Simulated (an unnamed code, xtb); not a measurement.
Isomers of C4H5BClF in order of energy

4 gas-phase structures of C4H5BClF, from a drawn sample of its isomers (lower ones may exist). Each was relaxed with GFN2-xTB; where two conformers were screened, the lower at r2SCAN-D4/def2-SVP is listed:

A. `FB(Cl)[C@@H]1[C@@H]2C[C@@H]21`, a singlet
B. `FB(Cl)[C@]12C[C@H]1C2`, a singlet
C. `FB(Cl)C1=CCC1`, a singlet
D. `C=C1[C@@H](Cl)[C@@H]1BF`, a singlet

Task: Estimate their order in r2SCAN-D4/def2-SVP energy at these geometries, lowest first.

Result: Calculated order at r2SCAN-D4/def2-SVP: C (0.0), B (31.9), A (73.2), D (206.9) kJ/mol.

Energies above the lowest of each column, in kJ/mol; the last columns are at B3LYP-D3(BJ)/def2-SVP geometries and were run for some of them only (a dash: not run or not comparable):

```csv
structure,GFN2-xTB,HF/STO-3G,r2SCAN-D4/def2-SVP,B3LYP-D3(BJ)/def2-SVP,CCSD(T)/def2-SVP + ΔMP2/def2-TZVPP
C,0.0,0.0,0.0,0.0,0.0
B,36.9,90.6,31.9,48.0,43.4
A,81.3,127.5,73.2,89.1,87.7
D,119.2,242.8,206.9,–,–
```

Every level run on C puts it lowest or level with the lowest. Flexible structures stand in one conformer each, not always the lowest. Frequencies (GFN2-xTB) were run for A, B, C alone. ΔMP2 is the change of the MP2 energy from the smaller to the larger basis.

Over these structures GFN2-xTB departs from r2SCAN-D4/def2-SVP by 34.5 kJ/mol on average once a common shift is removed. The r2SCAN-D4/def2-SVP energy: about 2.3 s on a shared host (unnamed code).

Hardware for the timed run behind this: 2 threads of Intel Xeon at 2.7 GHz. The machine was shared with other jobs. The unnamed code was a development build.
